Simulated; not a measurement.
Relaxation path of ZnH2 (intended: bonds Zn1–H2, Zn1–H3) (every atom displaced at random, sigma 0.40 A). Method: frozen-core CCSD(T)/def2-TZVP, unrestricted.

```xyz
3

Zn    -0.0727    -0.0614    -0.1168
H      0.0094    -1.5948    -0.2800
H      0.0633     1.6562     0.3969
```
Charge 0, spin multiplicity 3.

Energy above the end point at the optimiser's evaluations (trial steps that it rejected included):

```tsv
evaluation	kcal/mol
1	43.25
3	14.07
5	3.10
7	0.21
9	0.06
11	0.05
12	0.04
14	0.01
16	0.00
18	0.06
20	0.00
22	0.00
```

Distances along the way (Å):

```
evaluation  H2–H3  Zn1–H3
----------  -----  ------
1            3.32    1.80
5            3.35    2.58
9            3.17    3.39
13           3.39    3.83
17           4.10    4.17
22           3.85    4.09
```

Outcome: it ends as separated HZn + H (closest contact H2···H3 3.8 Å); shallow minimum of a very loose contact (lowest mode 38 cm⁻¹) (Cs). Frozen core orbitals: 5, fewer than the noble-gas cores hold. The multiplicity was held at 3; other spin states were not compared, and one may lie lower. Which piece holds the spin is not read from the run. Distances between the pieces and their soft modes are only loosely converged. Another start of this set ends 4.47 kcal/mol lower at this level (the intended structure, bonds Zn1–H2, Zn1–H3; C2v). <S²> of the reference = 2.01.
